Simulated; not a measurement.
Trial structure: Al2H4O5 (intended: SMILES [OH][Al]([OH])[O][Al]([OH])[OH]), H8 moved onto Al5.

```xyz
11

O     -3.5256     0.4209    -0.2208
Al    -1.8710    -0.3940    -0.2783
O     -1.8837    -2.2097    -0.6198
O     -0.6386     0.1913     0.9647
Al     0.9606     0.6000     0.1363
O      2.4491    -0.2822     0.7176
O      1.1732     2.3837    -0.2995
H      1.1625    -0.1097    -1.2495
H     -1.8062    -2.6606     0.2644
H      2.8973    -0.8129     0.0176
H      1.0825     2.8731     0.5673
```
Charge 0, spin multiplicity 1.

Q: Does this structure survive relaxation with PBE0/def2-TZVP, restricted, and what comes out?

A: After 41 energy evaluations the energy has fallen by 228.7 kcal/mol and it rearranges. Against the start: No longer counted as bonds: Al5–H8 (1.57 → 2.77 Å). Newly counted as bonds: O1–Al5 (4.50 → 1.77 Å), O4–H8 (2.87 → 0.95 Å). The end point (C1, close to Cs): very flat minimum (lowest mode 11 cm⁻¹; its symmetry is not resolved).

Final geometry:
```xyz
11

O     -0.6213     0.0486     1.1950
Al    -1.1110    -0.8862    -0.0982
O     -2.2802    -1.9743    -0.5950
O      0.2041    -0.3604    -1.1140
Al     0.7980     0.7929     0.4393
O      2.3602     0.2756     0.8811
O      0.7155     2.4105    -0.0914
H      0.5250    -0.4784    -2.0056
H     -3.0184    -2.2937    -0.0807
H      2.5011    -0.4717     1.4568
H     -0.0730     2.9370     0.0127
```

Another start of this set ends 1.23 kcal/mol lower at this level (the intended structure, SMILES [OH][Al]([OH])[O][Al]([OH])[OH]; Cs). Bonds are judged by distance (1.2 times the sum of covalent radii, 1.32 for bridging hydrogen, 1.5 where pieces are held stiffly; atoms across a flat four-ring of two O, N, S or halogen bridges, and doubly bridged s-block atoms, are not joined).
